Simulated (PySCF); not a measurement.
**15N chemical shifts**

Theory: coordinates at the GFN2-xTB level, shielding tensors at PBE0/pcSseg-1 (GIAO), in PySCF (gas phase, relativity neglected, one computed conformer, equivalent nuclei averaged).

Shieldings were converted by a linear fit to measured shifts: 15N: δ = -148.07 − 0.921σ (rms 6.3 ppm, 71 shifts vs CH3NO2, solution or neat liquid). A few per cent of atoms miss by over 2 rms, more outside the fitted compound classes.

Q: Give the 15N shifts of `C[C@H]1CCNN1C1CC1`, `C=C/C=N/NCC(C)C`, `C=CN1CCCN1CC`, `C=CN(C1CC1)N(C)C`, `CO[SiH2]OCCC#N`, `C/C=N\N=C(/C)C(C)C`.

A: 
```
                                                        compound                    environment  δ (ppm)
 [CH3:1][C@H:2]1[CH2:3][CH2:4][NH:5][N:6]1[CH:7]1[CH2:8][CH2:9]1  N6: nitrogen bonded to O or N   -262.4
 [CH3:1][C@H:2]1[CH2:3][CH2:4][NH:5][N:6]1[CH:7]1[CH2:8][CH2:9]1  N5: nitrogen bonded to O or N   -271.3
 [CH2:1]=[CH:2]/[CH:3]=[N:4]/[NH:5][CH2:6][CH:7]([CH3:8])[CH3:9]             N4: imine nitrogen    -31.7
 [CH2:1]=[CH:2]/[CH:3]=[N:4]/[NH:5][CH2:6][CH:7]([CH3:8])[CH3:9]  N5: nitrogen bonded to O or N   -262.4
   [CH2:1]=[CH:2][N:3]1[CH2:4][CH2:5][CH2:6][N:7]1[CH2:8][CH3:9]  N3: nitrogen bonded to O or N   -251.0
   [CH2:1]=[CH:2][N:3]1[CH2:4][CH2:5][CH2:6][N:7]1[CH2:8][CH3:9]  N7: nitrogen bonded to O or N   -267.7
[CH2:1]=[CH:2][N:3]([CH:4]1[CH2:5][CH2:6]1)[N:7]([CH3:8])[CH3:9]  N3: nitrogen bonded to O or N   -256.6
[CH2:1]=[CH:2][N:3]([CH:4]1[CH2:5][CH2:6]1)[N:7]([CH3:8])[CH3:9]  N7: nitrogen bonded to O or N   -311.1
                                                  CO[SiH2]OCCC#N               nitrile nitrogen   -116.5
[CH3:1]/[CH:2]=[N:3]\[N:4]=[C:5](/[CH3:6])[CH:7]([CH3:8])[CH3:9]             N3: imine nitrogen    -31.8
[CH3:1]/[CH:2]=[N:3]\[N:4]=[C:5](/[CH3:6])[CH:7]([CH3:8])[CH3:9]             N4: imine nitrogen    -47.0
```

Q: Order these by 15N shift, lowest first.
A. CO[SiH2]OCCC#N
B. C1C[SiH2]N(C2CC2)C1
C. C=C[C@H](C)N([SiH3])C=C

A: B (-351.8 ppm, nitrogen bonded to 2 C, Si, in a 5-membered ring), C (-315.6 ppm, enamine nitrogen), A (-116.5 ppm, nitrile nitrogen).

Time and hardware: 9 timed runs behind this (PBE0/pcSseg-1 NMR shielding; inputs of 17 to 23 atoms) needed 25 s to 2.2 min of wall time each (median 42 s), on one thread of various AMD EPYC, Arm Neoverse and Intel Xeon processors (where recorded). Some hosts were shared, so the times are rough.
